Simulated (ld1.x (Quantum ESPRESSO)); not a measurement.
Building the PAW potential for N (LDA (PZ), scalar-relativistic).

- Element: nitrogen
- Generator: ld1.x (Quantum ESPRESSO) 7.5
- Type: PAW
- Functional: LDA (PZ)
- Relativity: scalar-relativistic
- Frozen core: none
- Valence charge: 7
- Reference configuration: 1s2 2s2 2p2 (charge +1)
- Partial waves: 1s (bound): rcut 0.40, rcutus 0.45 bohr; 2s (bound): rcut 0.40, rcutus 0.45 bohr; 2p (bound): rcut 1.70, rcutus 1.85 bohr; 2p channel at -1.1 Ry: rcut 1.70, rcutus 1.85 bohr
- Local potential: all-electron potential smoothed inside 1.35 bohr (lloc = -1)
- Core correction: none
- Augmentation charge: BESSEL, radius 0.40 bohr

All-electron outer shells of the reference configuration (LDA (PZ), scalar-relativistic, ld1.x):

```csv
shell,level (eV),outermost node (bohr),outermost maximum (bohr)
1s,-398.47,–,0.15
2s,-32.25,0.32,0.99
2p,-20.82,–,0.91
```

Q: Does this generation succeed?

A: No. ld1.x (Quantum ESPRESSO) 7.5 stopped with "run_pseudo: Errors in PS-KS equation": the pseudo-atom solver did not find the valence states with the expected number of nodes, which is the usual sign of a ghost state. Before that it printed "Warning: n=1, l=0 expected 0 nodes, found 1".

Time and hardware: the calculation behind this lasted 0.36 s of wall time on one thread (processor not recorded).
